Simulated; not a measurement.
Program: an electronic-structure code. Geometries: PBE0-D4/def2-TZVP. ΔE: electronic, gas phase. CCSD(T)/CBS is the MP2 limit (def2-TZVPP, def2-QZVPP) plus CCSD(T) − MP2 in def2-TZVPP, frozen cores. This one scheme is used for every species. Functionals use def2-TZVPP. B3LYP here is the variant with VWN-RPA as its local correlation; programs differ in this. HSE06 is defined as in plane-wave codes. Scalar relativity is left out up to krypton. Each species was taken in one conformer, which may not be the lowest.

`[CH3][Zn][N](C)C` + `O[SiH3]` → `C[N](C)[Zn][O][SiH3]` + CH₄  (ligand exchange at a Zn–C bond)

```json
{"level": "LDA (SPW92)", "ΔE (kJ/mol)": "-60.3", "difference from CCSD(T)/CBS": "20.3"}
{"level": "PBE-D4", "ΔE (kJ/mol)": "-66.2", "difference from CCSD(T)/CBS": "14.4"}
{"level": "revPBE-D4", "ΔE (kJ/mol)": "-67.5", "difference from CCSD(T)/CBS": "13.1"}
{"level": "BLYP-D4", "ΔE (kJ/mol)": "-75.9", "difference from CCSD(T)/CBS": "4.7"}
{"level": "r2SCAN-D4", "ΔE (kJ/mol)": "-76.9", "difference from CCSD(T)/CBS": "3.7"}
{"level": "B97M-V", "ΔE (kJ/mol)": "-82.1", "difference from CCSD(T)/CBS": "-1.5"}
{"level": "PBE0-D4", "ΔE (kJ/mol)": "-71.3", "difference from CCSD(T)/CBS": "9.3"}
{"level": "B3LYP-D4", "ΔE (kJ/mol)": "-78.9", "difference from CCSD(T)/CBS": "1.7"}
{"level": "r2SCANh-D4", "ΔE (kJ/mol)": "-77.4", "difference from CCSD(T)/CBS": "3.2"}
{"level": "r2SCAN0-D4", "ΔE (kJ/mol)": "-78.3", "difference from CCSD(T)/CBS": "2.3"}
{"level": "HSE06-D4", "ΔE (kJ/mol)": "-71.3", "difference from CCSD(T)/CBS": "9.3"}
{"level": "BHLYP-D4", "ΔE (kJ/mol)": "-87.1", "difference from CCSD(T)/CBS": "-6.5"}
{"level": "CAM-B3LYP-D4", "ΔE (kJ/mol)": "-81.6", "difference from CCSD(T)/CBS": "-1.0"}
{"level": "ωB97X-V", "ΔE (kJ/mol)": "-79.8", "difference from CCSD(T)/CBS": "0.8"}
{"level": "ωB97M-V", "ΔE (kJ/mol)": "-73.9", "difference from CCSD(T)/CBS": "6.7"}
{"level": "B2PLYP", "ΔE (kJ/mol)": "-80.3", "difference from CCSD(T)/CBS": "0.3"}
{"level": "PBE-QIDH", "ΔE (kJ/mol)": "-77.7", "difference from CCSD(T)/CBS": "2.9"}
{"level": "PBE", "ΔE (kJ/mol)": "-64.8", "difference from CCSD(T)/CBS": "15.8"}
{"level": "revPBE", "ΔE (kJ/mol)": "-65.7", "difference from CCSD(T)/CBS": "14.9"}
{"level": "BLYP", "ΔE (kJ/mol)": "-73.4", "difference from CCSD(T)/CBS": "7.2"}
{"level": "r2SCAN", "ΔE (kJ/mol)": "-76.4", "difference from CCSD(T)/CBS": "4.2"}
{"level": "PBE0", "ΔE (kJ/mol)": "-69.8", "difference from CCSD(T)/CBS": "10.8"}
{"level": "B3LYP", "ΔE (kJ/mol)": "-76.6", "difference from CCSD(T)/CBS": "4.0"}
{"level": "r2SCANh", "ΔE (kJ/mol)": "-76.8", "difference from CCSD(T)/CBS": "3.8"}
{"level": "r2SCAN0", "ΔE (kJ/mol)": "-77.6", "difference from CCSD(T)/CBS": "3.0"}
{"level": "HSE06", "ΔE (kJ/mol)": "-69.9", "difference from CCSD(T)/CBS": "10.7"}
{"level": "BHLYP", "ΔE (kJ/mol)": "-84.4", "difference from CCSD(T)/CBS": "-3.8"}
{"level": "CAM-B3LYP", "ΔE (kJ/mol)": "-80.1", "difference from CCSD(T)/CBS": "0.5"}
{"level": "LC-ωPBE", "ΔE (kJ/mol)": "-76.5", "difference from CCSD(T)/CBS": "4.1"}
{"level": "RPA@PBE/def2-TZVPP", "ΔE (kJ/mol)": "-79.9", "difference from CCSD(T)/CBS": "0.7"}
{"level": "HF/def2-SVP", "ΔE (kJ/mol)": "-107.3", "difference from CCSD(T)/CBS": "-26.7"}
{"level": "CCSD/def2-SVP", "ΔE (kJ/mol)": "-98.9", "difference from CCSD(T)/CBS": "-18.3"}
{"level": "CCSD(T)/def2-SVP", "ΔE (kJ/mol)": "-97.1", "difference from CCSD(T)/CBS": "-16.5"}
{"level": "HF/def2-TZVPP", "ΔE (kJ/mol)": "-99.4", "difference from CCSD(T)/CBS": "-18.8"}
{"level": "MP2/def2-TZVPP", "ΔE (kJ/mol)": "-78.9", "difference from CCSD(T)/CBS": "1.7"}
{"level": "CCSD/def2-TZVPP", "ΔE (kJ/mol)": "-82.9", "difference from CCSD(T)/CBS": "-2.3"}
{"level": "HF/def2-QZVPP", "ΔE (kJ/mol)": "-102.7", "difference from CCSD(T)/CBS": "-22.1"}
{"level": "MP2/def2-QZVPP", "ΔE (kJ/mol)": "-80.1", "difference from CCSD(T)/CBS": "0.5"}
{"level": "SCS-MP2/def2-QZVPP", "ΔE (kJ/mol)": "-85.8", "difference from CCSD(T)/CBS": "-5.2"}
{"level": "MP2/CBS(def2)", "ΔE (kJ/mol)": "-79.0", "difference from CCSD(T)/CBS": "1.6"}
{"level": "CCSD(T)/CBS", "ΔE (kJ/mol)": "-80.6", "difference from CCSD(T)/CBS": "0"}
```

Largest T1 diagnostic among the species: 0.015.

At CCSD(T), def2-SVP lies −16.5 kJ/mol from the extrapolated value and def2-TZVPP +0.1 kJ/mol. From BLYP to BHLYP (50 % exact exchange), in def2-TZVPP and without D4, ΔE moves by −11.0 kJ/mol. In def2-TZVPP, CCSD(T) changes the Hartree–Fock value by +18.9 kJ/mol (the triples alone add +2.4 kJ/mol) and MP2 by +20.5 kJ/mol.

Wall times of runs on species here (5 to 15 atoms): CCSD(T)/def2-SVP single point (2 runs), 0.2 to 0.4 s each on 2 threads; PBE-D4/def2-TZVPP single point (4 runs), 0.3 to 6.5 s each on 2 threads, plus one NVIDIA H100 GPU for one of the runs; r2SCAN0-D4/def2-TZVPP single point (4 runs), 0.5 to 14 s each on 2 threads, plus one NVIDIA H100 GPU for one of the runs; r2SCANh-D4/def2-TZVPP single point (4 runs), 0.7 to 14 s each on 2 threads, plus one NVIDIA H100 GPU for one of the runs; CCSD(T)/def2-QZVPP single point, 4.8 s on 2 threads; PBE0-D4/def2-TZVP vibrational analysis (4 runs), 1.7 s to 2.9 min each on 2 threads, plus one NVIDIA H100 GPU for 2 of the runs. The processor was AMD EPYC 7R13 (where recorded). Some hosts and some GPUs were shared, and the program was a development build.
